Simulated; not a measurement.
Relaxation of C2H8F2Si2 (intended: SMILES CC[SiH2][SiH](F)F; bond C1-C2 stretched by 0.9 A). Method: PBE/def2-TZVP, restricted as run.

Input:
```yaml
crystal:
  periodic: [false, false, false]
  atoms:
    - { symbol: C, position_ang: [-2.8595, -0.0941, 0.0478] }
    - { symbol: C, position_ang: [-0.5825, 0.7283, -0.0395] }
    - { symbol: Si, position_ang: [0.6423, -0.6851, 0.0611] }
    - { symbol: Si, position_ang: [2.7176, 0.1326, -0.0243] }
    - { symbol: F, position_ang: [2.9307, 0.9688, -1.4728] }
    - { symbol: F, position_ang: [3.8253, -1.1356, 0.0626] }
    - { symbol: H, position_ang: [-3.0569, -0.7775, -0.8057] }
    - { symbol: H, position_ang: [-3.0395, -0.6338, 1.0021] }
    - { symbol: H, position_ang: [-3.5646, 0.7614, -0.0135] }
    - { symbol: H, position_ang: [-0.4205, 1.2773, -0.9909] }
    - { symbol: H, position_ang: [-0.4032, 1.4205, 0.8099] }
    - { symbol: H, position_ang: [0.4535, -1.4105, 1.326] }
    - { symbol: H, position_ang: [0.4302, -1.6007, -1.0696] }
    - { symbol: H, position_ang: [2.9271, 1.0484, 1.1068] }
basis:
  gaussian: { orbitals: def2-TZVP }
hamiltonian:
  xc: pbe
magnetization:
  spin_polarized: false
relax:
  f_tol: 0.004
  max_steps: 150
  escape_saddle: false
```

Output:

```
[...]
relax step   4: F+E_penalty+E_count = -23383.94538496 eV  Δ(F+E_penalty+E_count) = +6.828e-2 eV  max|allowed force component| = 5.615e0 eV/Å  Δτ_max = 0.1946 Å  (37 SCF iters, rejected (line search))
these checks for a lower state are left out or cut short: starts, cluster_reference, orbital_swaps, neighbouring_geometries, increment
integrals: 0.19 GiB planned
1528 factors; their error is unknown
mean field: 1.17 GiB planned
mean field -23384.34667386 eV, -859.3588897848 hartree, gradient 1.6e-5 eV, S^2 0.000000; 0 other end points of the search recorded, 0 dependent functions left out
the calculation of the forces begins
reference -23384.34672335 eV, -859.3588916036 hartree; 33, 33 occupied and 213, 213 virtual orbitals, 1528 factors
relax step   5: F+E_penalty+E_count = -23384.34667386 eV  Δ(F+E_penalty+E_count) = -3.330e-1 eV  max|allowed force component| = 3.311e-1 eV/Å  Δτ_max = 0.0947 Å  (30 SCF iters, accepted)
these checks for a lower state are left out or cut short: starts, cluster_reference, orbital_swaps, neighbouring_geometries, increment
integrals: 0.19 GiB planned
1528 factors; their error is unknown
mean field: 1.17 GiB planned
mean field -23384.38643038 eV, -859.3603508099 hartree, gradient 1.2e-5 eV, S^2 0.000000; 0 other end points of the search recorded, 0 dependent functions left out
the calculation of the forces begins
reference -23384.38647979 eV, -859.3603526260 hartree; 33, 33 occupied and 213, 213 virtual orbitals, 1528 factors
relax step   6: F+E_penalty+E_count = -23384.38643038 eV  Δ(F+E_penalty+E_count) = -3.976e-2 eV  max|allowed force component| = 2.833e-1 eV/Å  Δτ_max = 0.0960 Å  (33 SCF iters, accepted)
these checks for a lower state are left out or cut short: starts, cluster_reference, orbital_swaps, neighbouring_geometries, increment
integrals: 0.19 GiB planned
1528 factors; their error is unknown
mean field: 1.18 GiB planned
mean field evaluation 64: about -23384.3918 eV, gradient 1.2e-5 eV
mean field -23384.39175336 eV, -859.3605464259 hartree, gradient 1.2e-5 eV, S^2 0.000000; 0 other end points of the search recorded, 0 dependent functions left out
the calculation of the forces begins
reference -23384.39180251 eV, -859.3605482323 hartree; 33, 33 occupied and 213, 213 virtual orbitals, 1528 factors
relax step   7: F+E_penalty+E_count = -23384.39175336 eV  Δ(F+E_penalty+E_count) = -5.323e-3 eV  max|allowed force component| = 2.086e-1 eV/Å  Δτ_max = 0.0966 Å  (32 SCF iters, accepted)
these checks for a lower state are left out or cut short: starts, cluster_reference, orbital_swaps, neighbouring_geometries, increment
integrals: 0.19 GiB planned
1528 factors; their error is unknown
mean field: 1.18 GiB planned
mean field -23384.39738811 eV, -859.3607534993 hartree, gradient 1.2e-5 eV, S^2 0.000000; 0 other end points of the search recorded, 0 dependent functions left out
the calculation of the forces begins
reference -23384.39743718 eV, -859.3607553024 hartree; 33, 33 occupied and 213, 213 virtual orbitals, 1528 factors
relax step   8: F+E_penalty+E_count = -23384.39738811 eV  Δ(F+E_penalty+E_count) = -5.635e-3 eV  max|allowed force component| = 6.722e-2 eV/Å  Δτ_max = 0.0631 Å  (32 SCF iters, accepted)
these checks for a lower state are left out or cut short: starts, cluster_reference, orbital_swaps, neighbouring_geometries, increment
integrals: 0.19 GiB planned
1528 factors; their error is unknown
mean field: 1.18 GiB planned
mean field -23384.39857092 eV, -859.3607969667 hartree, gradient 1.2e-5 eV, S^2 0.000000; 0 other end points of the search recorded, 0 dependent functions left out
the calculation of the forces begins
reference -23384.39861998 eV, -859.3607987694 hartree; 33, 33 occupied and 213, 213 virtual orbitals, 1528 factors
relax step   9: F+E_penalty+E_count = -23384.39857092 eV  Δ(F+E_penalty+E_count) = -1.183e-3 eV  max|allowed force component| = 2.403e-2 eV/Å  Δτ_max = 0.0324 Å  (32 SCF iters, accepted)
these checks for a lower state are left out or cut short: starts, cluster_reference, orbital_swaps, neighbouring_geometries, increment
integrals: 0.19 GiB planned
1528 factors; their error is unknown
mean field: 1.18 GiB planned
mean field -23384.39864773 eV, -859.3607997894 hartree, gradient 1.2e-5 eV, S^2 0.000000; 0 other end points of the search recorded, 0 dependent functions left out
the calculation of the forces begins
reference -23384.39869679 eV, -859.3608015923 hartree; 33, 33 occupied and 213, 213 virtual orbitals, 1528 factors
relax step  10: F+E_penalty+E_count = -23384.39864773 eV  Δ(F+E_penalty+E_count) = -7.681e-5 eV  max|allowed force component| = 4.170e-3 eV/Å  Δτ_max = 0.0071 Å  (33 SCF iters, accepted)
these checks for a lower state are left out or cut short: starts, cluster_reference, orbital_swaps, neighbouring_geometries, increment
integrals: 0.19 GiB planned
1528 factors; their error is unknown
mean field: 1.18 GiB planned
mean field -23384.39866108 eV, -859.3608002800 hartree, gradient 1.2e-5 eV, S^2 0.000000; 0 other end points of the search recorded, 0 dependent functions left out
the calculation of the forces begins
reference -23384.39871014 eV, -859.3608020827 hartree; 33, 33 occupied and 213, 213 virtual orbitals, 1528 factors
relax step  11: F+E_penalty+E_count = -23384.39866108 eV  Δ(F+E_penalty+E_count) = -1.335e-5 eV  max|allowed force component| = 1.391e-3 eV/Å  Δτ_max = 0.0049 Å  (33 SCF iters, accepted)
these checks for a lower state are left out or cut short: starts, cluster_reference, orbital_swaps, neighbouring_geometries, increment
integrals: 0.19 GiB planned
1528 factors; their error is unknown
mean field: 1.18 GiB planned
mean field evaluation 96: about -23384.3984 eV, gradient 4.0e-1 eV
mean field -23384.39867006 eV, -859.3608006100 hartree, gradient 1.2e-5 eV, S^2 0.000000; 0 other end points of the search recorded, 0 dependent functions left out
the calculation of the forces begins
reference -23384.39871911 eV, -859.3608024127 hartree; 33, 33 occupied and 213, 213 virtual orbitals, 1528 factors
relax step  12: F+E_penalty+E_count = -23384.39867006 eV  Δ(F+E_penalty+E_count) = -8.980e-6 eV  max|allowed force component| = 2.549e-3 eV/Å  Δτ_max = 0.0083 Å  (33 SCF iters, accepted)
these checks for a lower state are left out or cut short: starts, cluster_reference, orbital_swaps, neighbouring_geometries, increment
integrals: 0.19 GiB planned
1528 factors; their error is unknown
mean field: 1.18 GiB planned
mean field -23384.39867412 eV, -859.3608007591 hartree, gradient 1.2e-5 eV, S^2 0.000000; 0 other end points of the search recorded, 0 dependent functions left out
the calculation of the forces begins
reference -23384.39872317 eV, -859.3608025619 hartree; 33, 33 occupied and 213, 213 virtual orbitals, 1528 factors
relax step  13: F+E_penalty+E_count = -23384.39867412 eV  Δ(F+E_penalty+E_count) = -4.058e-6 eV  max|allowed force component| = 3.336e-3 eV/Å  Δτ_max = 0.0057 Å  (33 SCF iters, accepted)
integrals: 0.19 GiB planned
1528 factors; their error is unknown
mean field: 1.18 GiB planned
mean field evaluation 128: about -23384.3987 eV, gradient 4.9e-3 eV
mean field -23384.39867412 eV, -859.3608007591 hartree, gradient 1.2e-5 eV, S^2 0.000000; 1 other end points of the search recorded, 0 dependent functions left out
the calculation of the forces begins
reference -23384.39872317 eV, -859.3608025619 hartree; 33, 33 occupied and 213, 213 virtual orbitals, 1528 factors
Total energy: -23384.39872317 eV, -859.3608025619 hartree
Atom 0 at    -2.351117     0.042477     0.016843 Å, force    -0.000168    -0.002167     0.000019 eV/Å
Atom 1 at    -0.917621     0.591690    -0.033928 Å, force     0.001438     0.000950     0.000002 eV/Å
Atom 2 at     0.410230    -0.755406     0.081822 Å, force     0.002101    -0.001860    -0.000604 eV/Å
Atom 3 at     2.580524     0.156342    -0.004288 Å, force    -0.001407    -0.000320     0.002054 eV/Å
Atom 4 at     2.751650     1.005821    -1.369761 Å, force    -0.000182    -0.001216     0.000082 eV/Å
Atom 5 at     3.681295    -1.024916    -0.041335 Å, force    -0.001427     0.001544    -0.000415 eV/Å
Atom 6 at    -2.543279    -0.657353    -0.809662 Å, force     0.000184    -0.000129    -0.000305 eV/Å
Atom 7 at    -2.543136    -0.497052     0.955947 Å, force    -0.000048    -0.000409     0.000386 eV/Å
Atom 8 at    -3.091277     0.853335    -0.056936 Å, force    -0.000841     0.001662     0.000205 eV/Å
Atom 9 at    -0.751081     1.152019    -0.968396 Å, force    -0.000177    -0.000499     0.000132 eV/Å
Atom 10 at    -0.752417     1.310613     0.785467 Å, force    -0.000501    -0.000044    -0.000518 eV/Å
Atom 11 at     0.285476    -1.509329     1.373361 Å, force     0.000856     0.002275    -0.003336 eV/Å
Atom 12 at     0.270808    -1.738473    -1.041687 Å, force    -0.001090     0.000854     0.001945 eV/Å
Atom 13 at     2.969945     1.070235     1.112551 Å, force     0.001262    -0.000638     0.000353 eV/Å
Dipole moment:    -0.488830     0.135159     0.191580 e Å
```

Vibrations at the relaxed geometry, end of the output:

```
Atom 6 at    -2.543279    -0.657354    -0.809662 Å, force     0.000150    -0.000131    -0.000320 eV/Å
Atom 7 at    -2.543136    -0.497053     0.955947 Å, force    -0.000053    -0.000411     0.000383 eV/Å
Atom 8 at    -3.091277     0.853335    -0.056935 Å, force    -0.000842     0.001661     0.000204 eV/Å
Atom 9 at    -0.751081     1.152019    -0.968396 Å, force    -0.000183    -0.000500     0.000137 eV/Å
Atom 10 at    -0.752417     1.310613     0.785467 Å, force    -0.000507    -0.000043    -0.000524 eV/Å
Atom 11 at     0.285476    -1.509329     1.373361 Å, force     0.000876     0.002272    -0.003339 eV/Å
Atom 12 at     0.270808    -1.738473    -1.041687 Å, force    -0.001082     0.000863     0.001950 eV/Å
Atom 13 at     2.969945     1.070234     1.112551 Å, force     0.001257    -0.000634     0.000346 eV/Å
Dipole moment:    -0.488831     0.135159     0.191580 e Å
Vibrations: 33.83 59.47 70.19 168.58 191.49 208.63 243.44 304.62 407.07 453.88 576.73 646.10 717.78 748.45 786.35 794.08 842.61 883.44 901.66 957.54 968.81 1010.97 1214.27 1222.87 1361.58 1401.90 1448.08 1451.30 2136.65 2147.96 2161.16 2965.28 2967.32 3004.00 3031.47 3040.24 cm⁻¹, zero-point energy 2.574519 eV
```

Outcome: the intended bonds are there; minimum. Bonds are judged by distance (1.2 times the sum of covalent radii, 1.32 for bridging hydrogen, 1.5 where pieces are held stiffly; atoms across a flat four-ring of two O, N, S or halogen bridges, and doubly bridged s-block atoms, are not joined).
